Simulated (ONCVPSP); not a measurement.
**Building the ONCV potential for Fr (Z = 87) (PBE, scalar-relativistic).**

```
Element                 : Fr (Z = 87)
Generator               : ONCVPSP 4.0.1
Type                    : optimised norm-conserving Vanderbilt (ONCV)
Functional              : PBE
Relativity              : scalar-relativistic
Frozen core             : [Rn]
Valence charge          : 1
Reference configuration : 7s1
Partial waves           : 7s: rc 3.35 bohr, ncon 4, nbas 9, qcut 2.4 1/bohr, 2 projectors, debl 2.9 Ha; p scattering state at 0.04 Ha: rc 3.30 bohr, ncon 4, nbas 7, qcut 2.2 1/bohr, 2 projectors, debl 1.8 Ha; d scattering state at 0.16 Ha: rc 3.45 bohr, ncon 4, nbas 8, qcut 2.8 1/bohr, 2 projectors, debl 3.1 Ha
Local potential         : polynomial inside 2.10 bohr (lpopt 3, dvloc0 0 Ha)
Core correction         : Teter function, fcfact 1.75, rcfact 1.05
```

(1) Does the generator finish with these settings?

## Answers

(1) No. ONCVPSP 4.0.1 stopped with "optimize: ERROR ps0norm > uunorm, code will stop": the continuity conditions at rc already need more norm inside rc than the all-electron wave has, so norm conservation cannot be met. It happened in the s channel.

Time and hardware: the ONCVPSP run behind this lasted 0.66 s of wall time on one thread (processor not recorded).
